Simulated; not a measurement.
Ionisation ladder of xenon, from Xe XLV to Xe LIV. Each ion is in the ground configuration listed by NIST, and IE = E(next ion) - E(this ion), with E = 0 for the bare nucleus. All-electron calculation, non-relativistic Kohn-Sham, PBE, spin-polarised, spherical densities, point nucleus; open shells are filled with parallel spins first (spin-orbit coupling, left out, can overturn this in heavy ions); relativity is left out, which matters for an element this heavy. Program: a radial shooting solver on a logarithmic mesh with Libxc functionals.

species,configuration,E (hartree),"IE, Delta-SCF (eV)",-e(HOMO) (eV),HOMO,<r> HOMO (bohr),"IE, NIST (eV)",kind,error (eV)
Xe XLV,[Ne],-5373.47187,7631.7,7521.2,2p,0.101,7660,theory,-28.3
Xe XLVI,[He] 2s2 2p5,-5093.01075,7851.9,7742.1,2p down,0.0999,7889,theory,-37.1
Xe XLVII,[He] 2s2 2p4,-4804.45895,8068.7,7961.1,2p down,0.0992,8144,theory,-75.3
Xe XLVIII,[He] 2s2 2p3,-4507.94130,8364.5,8249.7,2p up,0.0982,8382,theory,-17.5
Xe XLIX,[He] 2s2 2p2,-4200.55105,8593.2,8479.2,2p up,0.0975,8971,theory,-377.8
Xe L,[He] 2s2 2p1,-3884.75741,8818.1,8706.6,2p up,0.0968,9243,theory,-424.9
Xe LI,[He] 2s2,-3560.69757,9130.9,9048.0,2s,0.114,9581,theory,-450.1
Xe LII,[He] 2s1,-3225.14246,9345.1,9261.7,2s up,0.114,9810.4,theory,-465.2
Xe LIII,[He],-2881.71514,38751,38419,1s,0.0280,40271.7,theory,-1521.0
Xe LIV,1s1,-1457.65258,39665,39329,1s up,0.0278,41299.9,theory,-1635.1

Reference values: NIST Atomic Spectra Database (exp. = measured, semi-emp. = semi-empirical, theory = theoretical value adopted there). The ionisation energy per charge of the ion left behind rises most, in proportion, at Xe LIII ([He]), from 179.71 to 731.15 eV. Relativity is left out here, which matters for elements this heavy. Open shells are spherical and high-spin; term and fine-structure splittings are not resolved.

Run times: 10 timed runs behind this took 0.02 to 0.06 s of wall time each (median 0.05 s), on one thread (processor not recorded).
